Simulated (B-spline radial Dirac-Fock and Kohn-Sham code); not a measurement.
**Scattering functions of Fe²⁺**

System: the Fe²⁺ ion, 1s2 2s2 2p6 3s2 3p6 3d5 4s1 (an excited configuration).

Input file task.json (cfg lists n, l and occupation; rrms is the nuclear radius in fm):

```json
{"items": [{
  "Z": 26,
  "q": 2,
  "cfg": [[1, 0, 2], [2, 0, 2], [2, 1, 6], [3, 0, 2], [3, 1, 6], [3, 2, 5], [4, 0, 1]],
  "A": 56,
  "rrms": 3.7377,
  "do": ["scatter"],
  "s": [0.0, 0.05, 0.1, 0.15, 0.2, 0.25, 0.3, 0.35, 0.4, 0.45, 0.5, 0.6, 0.7, 0.8, 0.9, 1.0, 1.1, 1.2, 1.4, 1.6, 1.8, 2.0, 2.5, 3.0, 3.5, 4.0, 5.0, 6.0],
  "pz": [0, 0.1, 0.2, 0.3, 0.4, 0.5, 0.6, 0.8, 1.0, 1.2, 1.4, 1.6, 1.8, 2.0, 2.5, 3.0, 4.0, 5.0, 7.0, 10.0, 15.0, 20.0, 30.0, 40.0, 60.0, 100.0],
  "hv_scatter": [1000, 2000, 17479.3, 20000, 50000, 100000, 500000, 1000000]
}]}
```

Launch: `python xray_run.py task.json out`

The computed values come from a radial atomic solver: configuration-average Dirac-Fock orbitals. f₀ is the Fourier transform of the spherical electron density, S the Waller-Hartree incoherent function, and s = sin θ/λ. The electron scattering factor follows from the Mott-Bethe formula f_e = 0.023934 Å⁻¹·(Z − f₀)/s².

| s (Å⁻¹) | f₀ | S | f_e (Å) |
| --- | --- | --- | --- |
| 0 | 24.000 | 0.000 | – |
| 0.05 | 23.637 | 0.484 | 22.626 |
| 0.1 | 22.651 | 1.622 | 8.016 |
| 0.15 | 21.276 | 2.926 | 5.025 |
| 0.2 | 19.734 | 4.218 | 3.749 |
| 0.25 | 18.162 | 5.498 | 3.001 |
| 0.3 | 16.631 | 6.747 | 2.491 |
| 0.35 | 15.179 | 7.925 | 2.114 |
| 0.4 | 13.832 | 9.013 | 1.820 |
| 0.45 | 12.612 | 10.009 | 1.582 |
| 0.5 | 11.530 | 10.920 | 1.385 |
| 0.6 | 9.784 | 12.517 | 1.078 |
| 0.7 | 8.532 | 13.837 | 0.853 |
| 0.8 | 7.655 | 14.912 | 0.686 |
| 0.9 | 7.027 | 15.788 | 0.561 |
| 1 | 6.546 | 16.517 | 0.466 |
| 1.1 | 6.144 | 17.141 | 0.393 |
| 1.2 | 5.777 | 17.693 | 0.336 |
| 1.4 | 5.076 | 18.648 | 0.256 |
| 1.6 | 4.395 | 19.450 | 0.202 |
| 1.8 | 3.760 | 20.119 | 0.164 |
| 2 | 3.201 | 20.668 | 0.136 |
| 2.5 | 2.200 | 21.622 | 0.091 |
| 3 | 1.659 | 22.195 | 0.065 |
| 3.5 | 1.377 | 22.579 | 0.048 |
| 4 | 1.213 | 22.868 | 0.037 |
| 5 | 0.995 | 23.291 | 0.024 |
| 6 | 0.812 | 23.568 | 0.017 |

f₀ starts at the number of electrons, 24, and has fallen to half at s ≈ 0.48 Å⁻¹. The sum of ⟨r²⟩ over the electrons is 20.25 bohr². For an ion f_e diverges as s goes to zero, because of the net charge.
